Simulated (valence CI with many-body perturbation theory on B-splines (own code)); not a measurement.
Values are calculated unless marked as measured or tabulated.
## Energy levels of Lv⁸³⁺

Method: relativistic CI+MBPT: five valence electrons over a frozen Dirac-Fock core [Ar] 3d10, a basis of 11 s, 11 p, 10 d, 8 f, 5 g, 2 h functions for each j, with the one-electron correlation potential Σ1 (screened to all orders), the two-electron term Σ2, the three-electron term Σ3, Breit, model QED; selected single and double excitations, second order for the rest, scaled by the run's own slope (own B-spline code, finite nucleus).

No measured spectrum was set against this ion. As an estimate, large intervals hold to a few tenths of a per cent, small ones and those within an open d or f shell to about a per cent. Among the levels kept, up to 2300 cm⁻¹ of a level comes from second order outside the variational space, and about a tenth of that is noise between levels of different J, which matters for small intervals. The start configuration was taken from a lighter ion of the sequence.

Levels 91 to 135 of 167, with energies above the lowest level, (4s^2 4p1/2^2 4p3/2) J=3/2. "Leading %" is the weight of the configuration and term that name the level; weights of strongly mixed levels are sums over their largest components and can fall short. In the jj column 3d3/2^4 stands for four electrons in 3d with j = 3/2.

```
No.  Configuration  Term     J  E (eV)  Leading %                      Leading jj       Second component      g
 91      4s 4p3 4f    4G   9/2  2270.6         16   4s 4p1/2^2 4p3/2 4f5/2 (62 %)      12 % 4s 4p3 4f 2G  1.162
 92      4s 4p3 4f    2F   5/2  2276.8         34   4s 4p1/2^2 4p3/2 4f5/2 (87 %)      13 % 4s 4p3 4f 4F  0.927
 93      4s 4p3 4f    2D   3/2  2284.1         35   4s 4p1/2^2 4p3/2 4f5/2 (92 %)      28 % 4s 4p3 4f 4F  0.771
 94      4s 4p3 4f    2G   7/2  2289.9         21   4s 4p1/2^2 4p3/2 4f5/2 (72 %)      15 % 4s 4p3 4f 4H  0.931
 95      4s 4p3 4f    4G  11/2  2316.7         52   4s 4p1/2^2 4p3/2 4f7/2 (99 %)      24 % 4s 4p3 4f 6F  1.261
 96      4s 4p3 4f    4F   7/2  2322.1         28   4s 4p1/2^2 4p3/2 4f7/2 (97 %)      16 % 4s 4p3 4f 2F  1.219
 97      4s 4p3 4f    4F   9/2  2322.4         42   4s 4p1/2^2 4p3/2 4f7/2 (92 %)      17 % 4s 4p3 4f 2G  1.230
 98   4s2 4p 4d 4f    4I   9/2  2328.4         59   4s^2 4p1/2 4d3/2 4f5/2 (99 %)   30 % 4s2 4p 4d 4f 2H  0.804
 99      4s 4p3 4f    2F   5/2  2329.3         32   4s 4p1/2^2 4p3/2 4f7/2 (96 %)      18 % 4s 4p3 4f 4F  1.066
100      4s 4p3 4f    2D   3/2  2340.3         45   4s 4p1/2^2 4p3/2 4f7/2 (96 %)      21 % 4s 4p3 4f 4F  0.835
101   4s2 4p 4d 4f    4G   5/2  2345.7         40   4s^2 4p1/2 4d3/2 4f5/2 (98 %)   35 % 4s2 4p 4d 4f 2F  0.789
102      4s 4p3 4f    2F   7/2  2346.9         37   4s 4p1/2^2 4p3/2 4f7/2 (90 %)      10 % 4s 4p3 4f 4F  1.093
103      4s 4p3 4f    2G   9/2  2347.5         37   4s 4p1/2^2 4p3/2 4f7/2 (95 %)      20 % 4s 4p3 4f 4F  1.118
104   4s2 4p 4d 4f    4H   7/2  2350.6         47   4s^2 4p1/2 4d3/2 4f5/2 (98 %)   34 % 4s2 4p 4d 4f 2G  0.803
105      4s 4p3 4f    2D   5/2  2353.9         34   4s 4p1/2^2 4p3/2 4f7/2 (94 %)      14 % 4s 4p3 4f 2F  1.174
106   4s2 4p 4d 4f    2D   3/2  2356.2         40   4s^2 4p1/2 4d3/2 4f5/2 (98 %)   27 % 4s2 4p 4d 4f 4F  0.828
107        4s2 4p3   2P°   3/2  2356.4         50             4s^2 4p3/2^3 (99 %)       28 % 4s2 4p3 2D°  1.314
108   4s2 4p 4d 4f    2P   1/2  2374.1         43   4s^2 4p1/2 4d3/2 4f5/2 (99 %)   23 % 4s2 4p 4d 4f 4D  0.955
109   4s2 4p 4d 4f    2G   7/2  2376.0         39   4s^2 4p1/2 4d3/2 4f5/2 (94 %)   34 % 4s2 4p 4d 4f 4H  0.840
110   4s2 4p 4d 4f    2F   5/2  2389.1         40   4s^2 4p1/2 4d3/2 4f5/2 (95 %)   18 % 4s2 4p 4d 4f 4G  0.842
111   4s2 4p 4d 4f    2D   3/2  2389.5         42   4s^2 4p1/2 4d3/2 4f5/2 (95 %)   24 % 4s2 4p 4d 4f 4F  0.820
112   4s2 4p 4d 4f    2H   9/2  2412.1         27   4s^2 4p1/2 4d3/2 4f7/2 (99 %)   24 % 4s2 4p 4d 4f 4H  1.012
113   4s2 4p 4d 4f    4G   7/2  2413.7         25   4s^2 4p1/2 4d3/2 4f7/2 (98 %)   20 % 4s2 4p 4d 4f 4F  1.063
114   4s2 4p 4d 4f    4D   5/2  2418.4         26   4s^2 4p1/2 4d3/2 4f7/2 (98 %)   24 % 4s2 4p 4d 4f 4F  1.162
115   4s2 4p 4d 4f    2I  11/2  2420.6         32   4s^2 4p1/2 4d3/2 4f7/2 (98 %)   31 % 4s2 4p 4d 4f 4I  0.993
116   4s2 4p 4d 4f    4P   3/2  2423.2         30   4s^2 4p1/2 4d3/2 4f7/2 (98 %)   20 % 4s2 4p 4d 4f 4D  1.431
117   4s2 4p 4d 4f    2F   7/2  2449.4         34   4s^2 4p1/2 4d3/2 4f7/2 (94 %)   13 % 4s2 4p 4d 4f 4G  1.107
118     4s 4p2 4d2    4F   9/2  2450.0         34       4s 4p1/2^2 4d5/2^2 (94 %)     12 % 4s 4p2 4d2 6D  1.261
119   4s2 4p 4d 4f    2G   9/2  2452.9         32   4s^2 4p1/2 4d3/2 4f7/2 (92 %)   17 % 4s2 4p 4d 4f 2H  1.070
120   4s2 4p 4d 4f    2D   5/2  2457.4         24   4s^2 4p1/2 4d3/2 4f7/2 (77 %)   14 % 4s2 4p 4d 4f 4P  1.236
121     4s 4p2 4d2    2D   5/2  2460.7         13       4s 4p1/2^2 4d5/2^2 (78 %)     11 % 4s 4p2 4d2 4P  1.306
122     4s 4p2 4d2    2F   7/2  2471.9         26       4s 4p1/2^2 4d5/2^2 (96 %)     10 % 4s 4p2 4d2 2G  1.088
123     4s 4p2 4d2    2D   3/2  2472.4         27       4s 4p1/2^2 4d5/2^2 (97 %)     15 % 4s 4p2 4d2 4F  1.045
124     4s 4p2 4d2    4P   1/2  2481.3         41       4s 4p1/2^2 4d5/2^2 (98 %)     20 % 4s 4p2 4d2 2S  1.951
125   4s 4p2 4d 4f   4H°   7/2  2553.6         44  4s 4p1/2^2 4d3/2 4f5/2 (100 %)  24 % 4s 4p2 4d 4f 6I°  0.684
126         4s 4p4    4P   3/2  2559.8         80         4s 4p1/2 4p3/2^3 (96 %)         14 % 4s 4p4 2D  1.560
127   4s2 4p 4d 4f    4H   9/2  2560.6         31   4s^2 4p1/2 4d5/2 4f5/2 (99 %)   22 % 4s2 4p 4d 4f 2H  0.968
128   4s2 4p 4d 4f    4G   7/2  2561.3         28   4s^2 4p1/2 4d5/2 4f5/2 (99 %)   21 % 4s2 4p 4d 4f 2G  0.976
129   4s2 4p 4d 4f    4F   5/2  2563.3         32   4s^2 4p1/2 4d5/2 4f5/2 (99 %)   14 % 4s2 4p 4d 4f 4G  0.939
130   4s 4p2 4d 4f   4F°   3/2  2564.3         40   4s 4p1/2^2 4d3/2 4f5/2 (99 %)  17 % 4s 4p2 4d 4f 6G°  0.578
131   4s 4p2 4d 4f   4H°   9/2  2564.8         22   4s 4p1/2^2 4d3/2 4f5/2 (99 %)  12 % 4s 4p2 4d 4f 4I°  0.960
132   4s2 4p 4d 4f    4F   3/2  2568.0         32   4s^2 4p1/2 4d5/2 4f5/2 (98 %)   30 % 4s2 4p 4d 4f 4D  0.896
133   4s 4p2 4d 4f   4F°   5/2  2568.2         20   4s 4p1/2^2 4d3/2 4f5/2 (99 %)  17 % 4s 4p2 4d 4f 2F°  1.036
134   4s2 4p 4d 4f    2I  11/2  2572.5         40   4s^2 4p1/2 4d5/2 4f5/2 (97 %)   21 % 4s2 4p 4d 4f 4I  0.994
135   4s2 4p 4d 4f    4D   1/2  2572.5         74   4s^2 4p1/2 4d5/2 4f5/2 (99 %)   20 % 4s2 4p 4d 4f 2P  0.207
```

Where two levels of one J and parity lie close, their mixing, g and order are uncertain.

A run of the calculation behind this took 4 min on one thread of Arm Neoverse V2. The host was shared, so the time is rough.
